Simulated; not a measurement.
Tl II, configuration [Hg]. Method: Dirac Kohn-Sham, BLYP, spin-unpolarised, spherical densities, finite nucleus; Fermi nuclear charge, rms radius 5.4759 fm; computed with a radial shooting solver on a logarithmic mesh with Libxc functionals.

Spin-orbit splittings of the eigenvalues, e(l+1/2) - e(l-1/2), with zeta = 2 splitting/(2l+1) and mean radii in bohr:

| shell | occ. | splitting (eV) | zeta (eV) | <r> j=l-1/2 | <r> j=l+1/2 |
|---|---|---|---|---|---|
| 2p | 6 | 2066 | 1377 | 0.05589 | 0.06468 |
| 3p | 6 | 459.3 | 306.2 | 0.1674 | 0.1835 |
| 3d | 10 | 98.10 | 39.24 | 0.1595 | 0.1644 |
| 4p | 6 | 111.7 | 74.46 | 0.3931 | 0.4275 |
| 4d | 10 | 20.84 | 8.335 | 0.4334 | 0.4445 |
| 4f | 14 | 4.600 | 1.314 | 0.4646 | 0.4711 |
| 5p | 6 | 20.28 | 13.52 | 0.9414 | 1.036 |
| 5d | 10 | 2.209 | 0.8837 | 1.354 | 1.409 |

Cost: the run behind this needed 0.2 s of wall time on one thread (processor not recorded).
